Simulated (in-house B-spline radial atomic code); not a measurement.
Orbital energies and mean radii along the 99-electron series, configuration [Rn] 5f13. The effective charge is n√(-2ε), a non-relativistic measure. Computed with a B-spline radial code for spherical atoms: Dirac-Hartree-Fock, average of the configuration, finite nuclei.

For ions that NIST doesn't list, the configuration is carried over from the isoelectronic series.

| ion | Z | energy of 5d5/2 (Eh) | mean radius of 5d5/2 (bohr) | energy of 5f5/2 (Eh) | mean radius of 5f5/2 (bohr) | effective charge of 5d5/2 |
| --- | --- | --- | --- | --- | --- | --- |
| Mt10+ | 109 | -14.767 | 0.63494 | -7.9456 | 0.73945 | 27.173 |
| Ds11+ | 110 | -16.067 | 0.6229 | -9.0455 | 0.7173 | 28.344 |
| Rg12+ | 111 | -17.415 | 0.61129 | -10.193 | 0.6968 | 29.508 |
| Cn13+ | 112 | -18.81 | 0.60008 | -11.388 | 0.67773 | 30.667 |
| Fl15+ | 114 | -21.736 | 0.57883 | -13.916 | 0.64324 | 32.967 |
| Mc16+ | 115 | -23.268 | 0.56876 | -15.248 | 0.62755 | 34.108 |
| Lv17+ | 116 | ? | ? | ? | ? | ? |
| Ts18+ | 117 | ? | ? | ? | ? | ? |
| Og19+ | 118 | -28.126 | 0.54053 | -19.511 | 0.58552 | 37.501 |

Problem. Fill in the row of Lv17+.

Solution. energy of 5d5/2 (Eh): -24.843; mean radius of 5d5/2 (bohr): 0.55902; energy of 5f5/2 (Eh): -16.625; mean radius of 5f5/2 (bohr): 0.61275; effective charge of 5d5/2: 35.244.

Problem. Fill in the row of Ts18+.

Solution. energy of 5d5/2 (Eh): -26.463; mean radius of 5d5/2 (bohr): 0.54962; energy of 5f5/2 (Eh): -18.046; mean radius of 5f5/2 (bohr): 0.59877; effective charge of 5d5/2: 36.375.

Problem. How does the screening of 5d5/2 change?

Solution. Z less the effective charge goes from 81.83 at Z = 109 to 80.50 at Z = 118.

Time and hardware: 9 timed runs behind this needed 1.4 to 3.5 s of wall time each (median 1.6 s), on one thread (processor not recorded).
